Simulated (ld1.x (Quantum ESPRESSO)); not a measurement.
**How hard is this Cs (Z = 55) TM potential?**

```json
{
 "Element": "caesium",
 "Generator": "ld1.x (Quantum ESPRESSO) 7.5",
 "Type": "norm-conserving Troullier–Martins (Kleinman–Bylander form)",
 "Functional": "BLYP",
 "Relativity": "scalar-relativistic",
 "Frozen core": "[Kr] 4d10",
 "Valence charge": "9",
 "Reference configuration": "5s2 5p6 5d0 6s0 6p0 (charge +1)",
 "Partial waves": "5s (bound): rc 2.40 bohr; 5p (bound): rc 2.20 bohr; 5d (bound, empty): rc 4.20 bohr",
 "Local potential": "all-electron potential smoothed inside 4.20 bohr (lloc = -2)",
 "Core correction": "a·sin(br)/r model core inside 1.20 bohr"
}
```

The pseudo-atom Hamiltonian at the reference potential is diagonalised in spherical Bessel functions j_l(qr) that vanish at 20 bohr, with q² up to the cutoff. All-electron valence levels (Ry): 5s -2.3355, 6s -0.4255, 5p -1.3575, 6p -0.2629, 5d -0.3238.

Problem. How do the lowest levels (Ry) of each channel move with the cutoff, and are there ghosts?

Solution.

| cutoff (Ry) | s #1 | s #2 | p #1 | p #2 | p #3 | d #1 | d #2 | f #1 | f #2 | Σ f·Δε (mRy) |
| --- | --- | --- | --- | --- | --- | --- | --- | --- | --- | --- |
| 8 | -2.2873 | -0.3831 | -1.3287 | -0.2483 | -0.0803 | -0.3232 | -0.0952 | -0.0533 | 0.0415 | 268.9 |
| 12 | -2.3271 | -0.3844 | -1.3379 | -0.2488 | -0.0805 | -0.3236 | -0.0953 | -0.0534 | 0.0415 | 134.1 |
| 21 | -2.3317 | -0.3845 | -1.3562 | -0.2497 | -0.0808 | -0.3236 | -0.0953 | -0.0534 | 0.0415 | 15.2 |
| 30 | -2.3351 | -0.3846 | -1.3567 | -0.2497 | -0.0808 | -0.3236 | -0.0953 | -0.0534 | 0.0415 | 5.4 |
| 45 | -2.3354 | -0.3846 | -1.3574 | -0.2497 | -0.0808 | -0.3236 | -0.0953 | -0.0534 | 0.0415 | 0.4 |
| 55 | -2.3355 | -0.3846 | -1.3574 | -0.2497 | -0.0808 | -0.3236 | -0.0953 | -0.0534 | 0.0415 | 0.2 |
| 400 | -2.3355 | -0.3846 | -1.3574 | -0.2497 | -0.0808 | -0.3236 | -0.0953 | -0.0534 | 0.0415 | 0.0 |

Result: no extra level below or beside the all-electron valence levels (s, p, d, f tested); 10 mRy is reached at 25 Ry and 1 mRy at 45 Ry.

Its largest configuration-test error is -880 meV.

Cost: the run behind this needed 1.5 s (wall time) on one thread (processor not recorded).
